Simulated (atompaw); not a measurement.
**Scattering properties, PAW (atompaw) potential for Am**

americium, PAW, made with atompaw 4.2.0.5 (PBE, scalar-relativistic). Core [Xe] 4f14 5d10, reference 5f7 6s2 6p6 6d0.5 7s1.5 7p0. Waves: 6s (bound): rc 2.35 bohr; 7s (bound): rc 2.70 bohr; 6p (bound): rc 2.70 bohr; 7p (bound, empty): rc 2.70 bohr; 6d (bound): rc 2.60 bohr; 6d channel at 1.15 Ry: rc 2.60 bohr; 5f (bound): rc 2.70 bohr; 5f channel at 0.2 Ry: rc 2.70 bohr. Local part: bessel scheme, radius 2.55 bohr. Core correction: smooth core density matched at 2.00 bohr. Augmentation charge: gaussian compensation charge, radius 2.60 bohr; PAW radius 2.70 bohr; waves and projectors: custom polynom2 7 10 vanderbiltortho.

The phase is arctan(r·u′/u) with u = r·R(r), unwrapped; energies in Ry, scanned from -6 to 5 Ry. A pole is an energy at which the radial function vanishes at the test radius. The pseudo phase is shifted by a multiple of π to meet the all-electron one at the reference energy, and phase errors are pseudo minus all-electron; the curves can meet again beyond the range given. Levels narrower than the energy grid can be missing from the lists of poles.

For each channel, where are the poles, and over which energies does the pseudopotential scatter like the atom?

```json
{"channel": "s", "radius (bohr)": "2.71", "reference energy (Ry)": "-0.28", "poles, all-electron": "-3.61, 3.68", "poles, pseudo": "-3.61, 4.19", "unbroken range about the reference energy with phases within 0.05 rad": "the whole range", "phase error 1 Ry above the reference energy (rad)": "+0.036"}
{"channel": "p", "radius (bohr)": "2.71", "reference energy (Ry)": "-0.07", "poles, all-electron": "-1.25", "poles, pseudo": "-1.25", "unbroken range about the reference energy with phases within 0.05 rad": "the whole range", "phase error 1 Ry above the reference energy (rad)": "+0.001"}
{"channel": "d", "radius (bohr)": "2.71", "reference energy (Ry)": "-0.08", "poles, all-electron": "1.49", "poles, pseudo": "1.49", "unbroken range about the reference energy with phases within 0.05 rad": "below 4.4", "phase error 1 Ry above the reference energy (rad)": "+0.000"}
{"channel": "f", "radius (bohr)": "2.71", "reference energy (Ry)": "-0.17", "poles, all-electron": "-0.02", "poles, pseudo": "-0.02", "unbroken range about the reference energy with phases within 0.05 rad": "below 1.6", "phase error 1 Ry above the reference energy (rad)": "+0.003"}
```

Phases in the s channel:

| E (Ry) | all-electron | pseudo |
| --- | --- | --- |
| -6.00 | 1.396 | 1.399 |
| -5.76 | 1.390 | 1.394 |
| -5.52 | 1.383 | 1.387 |
| -5.28 | 1.375 | 1.379 |
| -5.04 | 1.365 | 1.369 |
| -4.80 | 1.352 | 1.357 |
| -4.56 | 1.333 | 1.338 |
| -4.32 | 1.302 | 1.307 |
| -4.08 | 1.224 | 1.231 |
| -3.84 | 0.420 | 0.443 |
| -3.60 | -1.582 | -1.581 |
| -3.36 | -1.694 | -1.692 |
| -3.12 | -1.736 | -1.733 |
| -2.88 | -1.762 | -1.759 |
| -2.64 | -1.783 | -1.780 |
| -2.40 | -1.803 | -1.800 |
| -2.16 | -1.824 | -1.820 |
| -1.92 | -1.846 | -1.843 |
| -1.68 | -1.872 | -1.869 |
| -1.44 | -1.903 | -1.900 |
| -1.20 | -1.941 | -1.939 |
| -0.96 | -1.990 | -1.988 |
| -0.72 | -2.056 | -2.055 |
| -0.48 | -2.149 | -2.148 |
| -0.24 | -2.289 | -2.289 |
| 0.00 | -2.514 | -2.512 |
| 0.24 | -2.876 | -2.866 |
| 0.48 | -3.365 | -3.339 |
| 0.72 | -3.806 | -3.770 |
| 0.96 | -4.095 | -4.060 |
| 1.20 | -4.273 | -4.240 |
| 1.44 | -4.387 | -4.356 |
| 1.68 | -4.466 | -4.436 |
| 1.92 | -4.522 | -4.494 |
| 2.16 | -4.566 | -4.537 |
| 2.40 | -4.600 | -4.572 |
| 2.64 | -4.628 | -4.600 |
| 2.88 | -4.652 | -4.623 |
| 3.12 | -4.673 | -4.643 |
| 3.36 | -4.691 | -4.661 |
| 3.60 | -4.707 | -4.677 |
| 3.84 | -4.722 | -4.692 |
| 4.08 | -4.737 | -4.706 |
| 4.32 | -4.750 | -4.720 |
| 4.56 | -4.764 | -4.735 |
| 4.80 | -4.778 | -4.752 |

The atompaw run behind this took 10 s on one thread (processor not recorded).
